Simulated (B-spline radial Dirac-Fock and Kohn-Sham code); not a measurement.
Energy-loss ionisation edge P1 (6s) of Np

System: atomic neptunium, configuration [Rn] 5f4 6d1 7s2. Level of theory: the first Born approximation with generalised oscillator strengths from a Dirac-Hartree-Slater potential (longitudinal and transverse terms; continuum final states only, so no white lines or fine structure); a radial B-spline solver. The edge is taken at 53.83 eV (orbital energy of the model).

Generalised oscillator strength df/dE of the whole subshell in 10⁻³ per eV, against momentum transfer:

| q (1/a₀) | 3 eV above | 10 eV above | 200 eV above | 300 eV above |
| --- | --- | --- | --- | --- |
| 0.0400 | 2.62 | 1.72 | 0.226 | 0.153 |
| 0.0695 | 2.73 | 1.79 | 0.226 | 0.153 |
| 0.121 | 3.05 | 1.98 | 0.226 | 0.153 |
| 0.210 | 4.02 | 2.56 | 0.227 | 0.154 |
| 0.365 | 6.84 | 4.32 | 0.231 | 0.156 |
| 0.634 | 14.3 | 9.57 | 0.243 | 0.161 |
| 1.10 | 26.1 | 20.8 | 0.301 | 0.179 |
| 1.91 | 16.0 | 16.5 | 0.877 | 0.275 |
| 3.33 | 0.251 | 0.551 | 7.58 | 1.96 |
| 5.78 | 0.00756 | 0.00746 | 0.900 | 3.27 |
| 10.0 | 0.000196 | 0.000521 | 0.0325 | 0.0541 |
| 17.5 | 7.84e-05 | 0.000109 | 0.000548 | 0.000782 |
| 30.3 | 1.28e-06 | 1.98e-06 | 8.46e-06 | 1.12e-05 |

As q goes to zero the values tend to the optical oscillator strength. At 300 eV above the edge the largest value on this grid is at q = 5.78 per a₀; a free electron at rest would take up the loss of 354 eV at q = 5.10 per a₀, where the Bethe ridge forms once the loss is well above the edge energy.

Values without a named source are computed, but for edge energies of neutral atoms, which are taken from tables.
